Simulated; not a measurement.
Calculated with an electronic-structure code (gas phase, PBE0-D4/def2-TZVP geometries, no zero-point term in ΔE). CCSD(T)/CBS is the MP2 limit (def2-TZVPP, def2-QZVPP) plus CCSD(T) − MP2 in def2-TZVPP, frozen cores. This one scheme is used for every species. Scalar relativity is left out up to krypton. Each species was taken in one conformer, which may not be the lowest.

Reaction (ligand exchange at a Zn–Cl bond): `[F][Zn][Cl]` + `O[SiH3]` → `[F][Zn][O][SiH3]` + HCl

```json
{"species": "`[F][Zn][Cl]`", "CCSD(T)/CBS(def2) energy (Eh)": "-2338.03728"}
{"species": "`O[SiH3]`", "CCSD(T)/CBS(def2) energy (Eh)": "-366.69042"}
{"species": "`[F][Zn][O][SiH3]`", "CCSD(T)/CBS(def2) energy (Eh)": "-2244.31866"}
{"species": "HCl", "CCSD(T)/CBS(def2) energy (Eh)": "-460.38127"}
```

Q: Work out ΔE.

A: ΔE = (-2244.31866) + (-460.38127) − (-2338.03728) − (-366.69042) = 0.02777 Eh = +0.76 eV.

Largest T1 diagnostic among the species: 0.017.

From BLYP to BHLYP (50 % exact exchange), in def2-TZVPP and without D4, ΔE moves by +0.09 eV. Leaving LDA and LC-ωPBE aside and taking each functional with its dispersion term where it has one, the values, not all of them listed here, spread over 0.12 eV, from BLYP-D4 to r2SCAN0-D4. LDA lies −0.04 eV from PBE without D4.

Wall-clock times of runs on species here (2 to 7 atoms): BLYP-D4/def2-TZVPP single point (4 runs), 0.2 to 1.7 s each; PBE0-D4/def2-TZVP vibrational analysis (4 runs), 1.5 to 75 s each. They ran on 2 to 4 threads of Arm Neoverse V1 (where recorded). Some hosts were shared, and the program was a development build.
